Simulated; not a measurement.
Two structures of CH₄NOSi, doublet, reached by relaxing down either side of one saddle point (PBE0-D4/def2-TZVP). Energies are electronic, without zero-point energy. Computed with an electronic-structure code (basis: def2-TZVPP and def2-QZVPP); correlated methods freeze the cores; orbitals are unrestricted. Extrapolation: Hartree–Fock as exp(−7.88 √X), correlation as X^−2.97. First:

H1  (-0.131, -1.997, -2.233)
Si2  (0.489, 0.567, 0.207)
O3  (0.978, -0.867, 0.815)
C4  (-1.333, 0.523, -0.150)
N5  (-2.468, 0.496, -0.346)
H6  (0.677, 1.697, 1.145)
H7  (1.197, 0.770, -1.069)
H8  (0.591, -1.189, 1.630)
(Å)

Second:

```
8
angstrom
H -1.0702 -0.9132 -1.5226
Si 0.5531 0.3983 0.0829
O 1.2147 -0.8629 0.9006
C -1.0818 -0.1302 -0.7413
N -2.1429 0.3918 -0.3845
H 0.2398 1.5509 0.9590
H 1.5265 0.7474 -0.9762
H 0.7608 -1.1821 1.6821
```

(1) Which bonds change from the first to the second?

(2) Give the saddle point's structure and its height above each. (To be estimated.)

The search had been set up for a hydrogen abstraction (forming H1–C4, breaking H1–Si2); from that guess it ended on this step instead.

The T1 diagnostic stays at or below 0.033. ⟨S²⟩ of the unrestricted Hartree–Fock references: 0.75 to 0.93 (a pure state has 0.75). The unrestricted reference is spin-contaminated, which hurts MP2 most.

Answers

(1) CH₃NOSi ([N][C][SiH2][OH]) + H → CH₄NOSi ([N][CH][SiH2][OH]); bonds formed: H1–C4.

(2) By the calculation: 0.239 eV above the first and 1.231 eV above the second (CCSD(T) at an estimated basis limit (MP2 extrapolated from triple and quadruple zeta, plus CCSD(T) − MP2 in triple zeta)).
```xyz
8
angstrom
H -0.5788 -1.1771 -1.5352
Si 0.5364 0.4540 0.1200
O 1.0944 -0.9139 0.8121
C -1.2300 0.2311 -0.4334
N -2.3793 0.3045 -0.5782
H 0.5041 1.5995 1.0595
H 1.3535 0.7190 -1.0759
H 0.6997 -1.2171 1.6311
```

Labels in which every atom is bracketed show which atoms are joined, not bond orders.

For scale, one of the runs: CCSD(T)/def2-TZVPP, 191 basis functions, launched by `dft run in.yaml --threads 4 --pin off --events-out ev --progress --plain --max-ram 9574MiB`. Time: 2.3 min of wall clock on 4 CPU threads of an Arm Neoverse V1; the host was shared. Peak host memory: 5.5 GiB.
